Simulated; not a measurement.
All-electron atom: Bk4+ in [Rn] 5f7.

Method: Dirac Kohn-Sham, AM05, spin-unpolarised, spherical densities, point nucleus; open shells are shared between the two j in proportion to 2j + 1; computed with a radial shooting solver on a logarithmic mesh with Libxc functionals.

Energy parts (Ry):
total: -64422.1904
kinetic: 81681.9173
electron-nucleus: -168607.5578
Hartree: 23528.4415
exchange-correlation: -1024.9913

Orbitals (lengths in bohr, moments of r in powers of bohr):
| orbital | occ. | eigenvalue (Ry) | <r^4> | <r^2> | <1/r> | <r> |
|---|---|---|---|---|---|---|
| 1s1/2 | 2 | -9699.357 | 1.465e-07 | 0.0002241 | 136.1 | 0.01258 |
| 2s1/2 | 2 | -1851.530 | 0.00001934 | 0.003274 | 34.78 | 0.05196 |
| 2p1/2 | 2 | -1787.878 | 0.00001089 | 0.002230 | 34.62 | 0.04177 |
| 2p3/2 | 4 | -1420.638 | 0.00002262 | 0.003389 | 24.23 | 0.05272 |
| 3s1/2 | 2 | -477.6756 | 0.0006874 | 0.02124 | 12.55 | 0.1357 |
| 3p1/2 | 2 | -448.8687 | 0.0005778 | 0.01898 | 12.43 | 0.1271 |
| 3p3/2 | 4 | -363.0694 | 0.0009822 | 0.02505 | 9.673 | 0.1467 |
| 3d3/2 | 4 | -318.6532 | 0.0006125 | 0.01866 | 9.579 | 0.1261 |
| 3d5/2 | 6 | -301.8074 | 0.0007103 | 0.02025 | 9.057 | 0.1318 |
| 4s1/2 | 2 | -127.8286 | 0.01359 | 0.09741 | 5.384 | 0.2935 |
| 4p1/2 | 2 | -114.6860 | 0.01366 | 0.09655 | 5.265 | 0.2910 |
| 4p3/2 | 4 | -91.70097 | 0.02197 | 0.1230 | 4.316 | 0.3290 |
| 4d3/2 | 4 | -71.15458 | 0.02231 | 0.1206 | 4.143 | 0.3235 |
| 4d5/2 | 6 | -67.01398 | 0.02533 | 0.1287 | 3.959 | 0.3346 |
| 4f5/2 | 6 | -39.92829 | 0.02461 | 0.1186 | 3.713 | 0.3190 |
| 4f7/2 | 8 | -38.80116 | 0.02614 | 0.1224 | 3.644 | 0.3243 |
| 5s1/2 | 2 | -31.63882 | 0.2277 | 0.4036 | 2.431 | 0.6007 |
| 5p1/2 | 2 | -26.32977 | 0.2666 | 0.4331 | 2.317 | 0.6209 |
| 5p3/2 | 4 | -20.50298 | 0.4329 | 0.5515 | 1.957 | 0.7009 |
| 5d3/2 | 4 | -12.78175 | 0.6799 | 0.6739 | 1.741 | 0.7705 |
| 5d5/2 | 6 | -11.90994 | 0.7827 | 0.7225 | 1.668 | 0.7978 |
| 6s1/2 | 2 | -7.14247 | 4.965 | 1.874 | 1.039 | 1.297 |
| 6p1/2 | 2 | -5.51522 | 7.426 | 2.268 | 0.9340 | 1.424 |
| 6p3/2 | 4 | -4.48171 | 12.83 | 2.985 | 0.7908 | 1.635 |
| 5f5/2 | 3 | -3.54364 | 3.880 | 1.443 | 1.193 | 1.101 |
| 5f7/2 | 4 | -3.41928 | 4.280 | 1.513 | 1.164 | 1.127 |

The highest occupied level is 5f7/2 at -46.522 eV. For comparison, the ionisation energy in NIST's Atomic Spectra Database is 56 eV (theoretical). In exact Kohn-Sham theory the highest level is minus the ionisation energy, but local and semilocal functionals leave it too shallow, through self-interaction and a potential that decays too fast; potentials with the right tail come closer. Summed over all electrons, <r^2> = 45.74 bohr^2, which gives a Langevin (diamagnetic) susceptibility term of -36.2 x 10^-6 cm^3/mol. The density falls to 0.001 e/bohr^3 at r = 3.26 bohr.

Beside tabulated values, note that spin-unpolarised runs miss the spin-polarisation part of the exchange energy of open shells.

Cost: the calculation behind this needed 0.21 s of wall time on one thread (processor not recorded).
